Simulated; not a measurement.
Values are calculated unless marked as measured or tabulated.
Correlation energies from several functionals, in hartree. Species: Sr [Kr] 5s2; Mg [Ne] 3s2; Am [Rn] 5f7 7s2. Level of theory: non-relativistic Kohn-Sham, PBE, spin-polarised, spherical densities, point nucleus (a radial shooting solver on a logarithmic mesh with Libxc functionals). Every spin shell is full or empty, so the densities are truly spherical. Functionals are evaluated on that one density, not self-consistently.

| functional | Sr | Mg | Am |
|---|---|---|---|
| PW92 | -3.4411 | -0.88764 | -10.017 |
| VWN5 | -3.4562 | -0.89176 | -10.056 |
| PZ | -3.4395 | -0.88505 | -10.021 |
| PBEsol | -2.1136 | -0.48341 | -6.6658 |
| LYP | -1.8350 | -0.46060 | -5.1573 |
| PW91 | -2.0057 | -0.44865 | -6.3962 |
| B95 | -2.2314 | -0.46904 | -7.4560 |
| Tao-Mo | -1.7687 | -0.36884 | -5.8558 |

Time and hardware: 3 timed runs behind this took 0.2 to 0.48 s of wall time each, on one thread of Arm Neoverse N1. The hosts were shared with other jobs, which can slow a run.
